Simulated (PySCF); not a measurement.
B(H)2(Cl)(HNMe2) (C2H9BClN), SMILES ClB.N(C)C (of its parts, which are bonded in the computed structure), neutral, multiplicity 1.

Geometry optimised at PBE-D3(BJ)/def2-SVP. The structure was generated by enumeration; whether it is a known compound was not checked.

Computed with PySCF with PBE-D3(BJ)/def2-SVP.

Frequencies are harmonic and unscaled.

```csv
mode,ν (cm⁻¹),IR (km/mol),moving atoms (share of kinetic energy)
1,124,0.4,"C 37 %, H 32 %, Cl 18 %, B 12 %"
2,202,4.1,"Cl 39 %, C 30 %, H 26 %"
3,233,0.2,H 95 %
4,264,1.5,H 85 %
5,337,9.4,"H 44 %, C 29 %, B 17 %, N 9 %"
6,390,0.1,"H 40 %, C 38 %, B 12 %, N 10 %"
7,473,3.8,"N 46 %, H 27 %, Cl 15 %"
8,637,4.0,"B 57 %, H 17 %, C 12 %"
9,678,48.1,"B 53 %, H 21 %, N 13 %, Cl 12 %"
10,810,1.2,"H 69 %, B 28 %"
11,903,40.3,"C 45 %, H 27 %, N 25 %"
12,912,0.0,H 90 %
13,1001,12.6,"H 82 %, C 15 %"
14,1021,93.9,H 92 %
15,1029,0.1,"H 64 %, C 27 %, N 9 %"
16,1130,46.0,"H 80 %, B 11 %"
17,1145,51.3,"H 85 %, B 12 %"
18,1150,17.3,"H 39 %, N 37 %, C 23 %"
19,1209,1.4,"H 53 %, N 25 %, C 22 %"
20,1247,15.2,"H 70 %, N 15 %, C 14 %"
21,1356,7.4,"H 85 %, C 12 %"
22,1370,0.2,"H 85 %, C 11 %"
23,1390,11.4,"H 84 %, C 15 %"
24,1413,5.7,H 94 %
25,1420,14.0,H 96 %
26,1421,4.2,H 97 %
27,1441,27.6,H 96 %
28,2417,148.0,H 95 %
29,2485,179.3,"H 88 %, B 12 %"
30,2985,14.2,H 97 %
31,2989,37.5,H 97 %
32,3092,6.8,"H 90 %, C 10 %"
33,3092,1.0,"H 90 %, C 10 %"
34,3114,0.7,"H 90 %, C 10 %"
35,3114,3.0,"H 90 %, C 10 %"
36,3396,19.7,H 93 %
```
